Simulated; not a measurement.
The berkelium ion Bk80+, configuration [Ne] 3s2 3p5.

All-electron calculation, non-relativistic Kohn-Sham, TPSS, spin-polarised, spherical densities, point nucleus; open shells are filled with parallel spins first (spin-orbit coupling, left out, can overturn this in heavy ions); meta-GGA in the generalised Kohn-Sham scheme; relativity is left out, which matters for an element this heavy. Program: a radial shooting solver on a logarithmic mesh with Libxc functionals.

Energy parts (hartree):
part                       energy
total                 -20919.1814
kinetic                20918.3620
electron-nucleus      -43346.5914
Hartree                 1717.8476
exchange-correlation    -208.7995

Orbitals (lengths in bohr, moments of r in powers of bohr; <r^-3> diverges for s and p1/2):
orbital,occ.,eigenvalue (hartree),<r>,<r^-3>,<1/r>
1s up,1,-4387.397,0.01558,-,96.47
1s down,1,-4387.224,0.01558,-,96.47
2s up,1,-977.2479,0.06440,-,23.18
2s down,1,-977.1644,0.06439,-,23.18
2p up,3,-957.8545,0.05426,33800,23.16
2p down,3,-957.6924,0.05426,33790,23.16
3s up,1,-404.7194,0.1506,-,9.840
3s down,1,-404.2375,0.1507,-,9.833
3p up,3,-396.9625,0.1416,9023,9.791
3p down,2,-396.4645,0.1416,9019,9.788

The highest occupied level is 3p down at -10788.3 eV. The density falls to 0.001 e/bohr^3 at r = 0.46 bohr. For comparison, the ionisation energy in NIST's Atomic Spectra Database is 11190 eV (theoretical). In exact Kohn-Sham theory the highest level is minus the ionisation energy, but local and semilocal functionals leave it too shallow, through self-interaction and a potential that decays too fast; potentials with the right tail come closer. Virial ratio -V/T = 2.00004. The electron density at the nucleus is 6.589e+05 e/bohr^3. Spin moment in Bohr magnetons: 1.

The run behind this needed 0.09 s of wall time on one thread (processor not recorded).
